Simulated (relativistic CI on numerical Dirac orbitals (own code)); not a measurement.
Electric-dipole lines of Mt CVII

Calculated at this level of theory: Dirac-Coulomb-Breit CI, KLI orbitals optimised for each configuration, model QED (radiative potential, 1s self-energy scaled to tabulated hydrogen-like ionisation energies), unscaled Slater integrals (own radial code, finite nucleus).

Configuration list (outside the closed core 1s2): 2s, 2p, 3s, 3p, 3d, 4s, 4p, 4d, 4f, 5s, 5p, 5d, 5f, 5g, 6s, 6p, 6d. Levels of other configurations are missing.

| λ vac (Å) | Lower | Upper | A (s⁻¹) | gf | Branching (%) |
| --- | --- | --- | --- | --- | --- |
| 0.3834 | 2p ²P°1/2 [2] | 3d ²D3/2 [7] | 8.98e+15 | 7.91e-01 | 84.8 |
| 0.5403 | 2p ²P°3/2 [3] | 3d ²D5/2 [8] | 8.24e+15 | 2.16e+00 | 97.7 |
| 1.1959 | 2s ²S1/2 [1] | 2p ²P°3/2 [3] | 6.64e+14 | 5.69e-01 | 99.4 |
| 1.4915 | 3p ²P°3/2 [6] | 4d ²D5/2 [14] | 8.99e+14 | 1.80e+00 | 24.4 |
| 1.4926 | 3d ²D3/2 [7] | 4f ²F°5/2 [13] | 1.81e+15 | 3.64e+00 | 89.2 |
| 1.5936 | 3d ²D5/2 [8] | 4f ²F°7/2 [15] | 1.79e+15 | 5.46e+00 | 95.1 |
| 3.2054 | 4p ²P°3/2 [11] | 5d ²D5/2 [21] | 1.81e+14 | 1.68e+00 | 9.4 |
| 3.2079 | 4d ²D3/2 [12] | 5f ²F°5/2 [20] | 3.22e+14 | 2.98e+00 | 29.9 |
| 3.3950 | 4f ²F°5/2 [13] | 5g ²G7/2 [22] | 5.55e+14 | 7.68e+00 | 93.5 |
| 3.3955 | 4d ²D5/2 [14] | 5f ²F°7/2 [23] | 3.38e+14 | 4.68e+00 | 34.1 |
| 3.4819 | 4f ²F°7/2 [15] | 5g ²G9/2 [24] | 5.56e+14 | 1.01e+01 | 96.8 |
| 4.0277 | 3s ²S1/2 [4] | 3p ²P°3/2 [6] | 1.09e+14 | 1.06e+00 | 6.5 |
| 4.1182 | 3p ²P°1/2 [5] | 3d ²D3/2 [7] | 7.25e+13 | 7.37e-01 | 0.7 |
| 5.9076 | 5p ²P°3/2 [18] | 6d ²D5/2 [29] | 5.27e+13 | 1.66e+00 | 4.7 |
| 9.7599 | 4s ²S1/2 [9] | 4p ²P°3/2 [11] | 2.63e+13 | 1.50e+00 | 2.4 |
| 9.9519 | 4p ²P°1/2 [10] | 4d ²D3/2 [12] | 2.20e+13 | 1.31e+00 | 0.5 |
| 19.453 | 5s ²S1/2 [16] | 5p ²P°3/2 [18] | 8.51e+12 | 1.93e+00 | 1.2 |
| 19.812 | 5p ²P°1/2 [17] | 5d ²D3/2 [19] | 7.65e+12 | 1.80e+00 | 0.3 |
| 34.171 | 6s ²S1/2 [25] | 6p ²P°3/2 [27] | 3.35e+12 | 2.34e+00 | 0.8 |
| 34.777 | 6p ²P°1/2 [26] | 6d ²D3/2 [28] | 3.10e+12 | 2.25e+00 | 0.2 |

Terms are leading LS components. Brackets give the number of a level in order of energy, since labels repeat. The list gives strong lines, with weight on those to low levels, without lines whose two gauges differ by over a factor of 2.5. Levels whose partners in the same complex of configurations lie outside the list can be far off, and so can their lines. Rates are taken at the computed energies, electric ones in the length gauge.

At this charge energies of transitions that change n are usually good to better than 1 %, and those within a shell (Δn = 0) to a few per cent.

Time and hardware: the calculation behind this needed 0.96 s (wall time) on one thread (processor not recorded).
